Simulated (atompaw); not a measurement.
Scattering properties, PAW (atompaw) potential for boron (B)

B, PAW, made with atompaw 4.2.0.5 (PBEsol, scalar-relativistic). Core [He], reference 2s2 2p0 (charge +1). Waves: 2s (bound); 2s channel at 1.55 Ry; 2p (bound, empty); 2p channel at 4.15 Ry; 3d channel at 0.05 Ry. Local part: troulliermartins scheme with l = 3 at 0 Ry, radius 2.20 bohr. Core correction: smooth core density matched at 2.80 bohr. Augmentation charge: sinc compensation charge, radius 2.25 bohr; PAW radius 3.00 bohr; waves and projectors: bloechl.

The phase is arctan(r·u′/u) with u = r·R(r), unwrapped; energies in Ry, scanned from -3 to 5 Ry. A pole is an energy at which the radial function vanishes at the test radius. The pseudo phase is shifted by a multiple of π to meet the all-electron one at the reference energy, and phase errors are pseudo minus all-electron; the curves can meet again beyond the range given. Levels narrower than the energy grid can be missing from the lists of poles.

**Question.** For each channel, where are the poles, and over which energies does the pseudopotential scatter like the atom?

**Answer.**

```tsv
channel	radius (bohr)	reference energy (Ry)	poles, all-electron	poles, pseudo	unbroken range about the reference energy with phases within 0.05 rad	phase error 1 Ry above the reference energy (rad)
s	3.02	-1.42	-1.18, 2.99	-1.19, 2.94	below 4.2	-0.003
p	3.02	-0.97	-0.72, 2.77	-0.72, 2.70	below 0.0	-0.049
d	3.02	0.05	1.53	1.54	below 3.0	+0.002
```

Phases in the d channel:

```csv
E (Ry),all-electron,pseudo
-3.00,1.372,1.372
-2.52,1.353,1.353
-2.04,1.326,1.326
-1.56,1.288,1.288
-1.08,1.224,1.224
-0.60,1.099,1.099
-0.12,0.729,0.729
0.36,-0.621,-0.621
0.84,-1.322,-1.320
1.32,-1.520,-1.518
1.80,-1.626,-1.623
2.28,-1.720,-1.713
2.76,-1.855,-1.834
3.24,-2.209,-2.115
3.72,-3.647,-3.303
4.20,-4.358,-4.273
4.68,-4.536,-4.499
```

Timing: the atompaw run behind this took 1.2 s of wall time on one thread (processor not recorded).
